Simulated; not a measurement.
Species: Cf XCVII. Configuration: [He] (the NIST ground configuration). All-electron calculation, Dirac Kohn-Sham, LB94 model potential, spin-unpolarised, spherical densities, finite nucleus; Fermi nuclear charge, rms radius 5.84 fm (estimated from 0.836 A^(1/3) + 0.57 fm). Program: a radial shooting solver on a logarithmic mesh with Libxc functionals.

Normalised radial functions P(r) = r R(r) (large component), r in bohr:

r	1s1/2
0.0005925	2.3838
0.0006843	2.6174
0.0007966	2.8838
0.00092	3.1550
0.001063	3.4447
0.001227	3.7523
0.001429	4.0952
0.00165	4.4352
0.001905	4.7870
0.0022	5.1463
0.002541	5.5078
0.002958	5.8835
0.003417	6.2245
0.003946	6.5397
0.004557	6.8160
0.005305	7.0491
0.006127	7.1976
0.007075	7.2586
0.008171	7.2161
0.009437	7.0564
0.01099	6.7500
0.01269	6.3265
0.01465	5.7794
0.01692	5.1256
0.0197	4.3507
0.02275	3.5760
0.02628	2.8072
0.03035	2.0897
0.03505	1.4631
0.0408	0.9298
0.04712	0.5561

1s1/2: eigenvalue -151121 eV, 0 radial nodes, <r> = 0.0123 bohr, 90 % of the charge inside 0.0230 bohr.

Time and hardware: the run behind this took 0.02 s of wall time on one thread (processor not recorded).
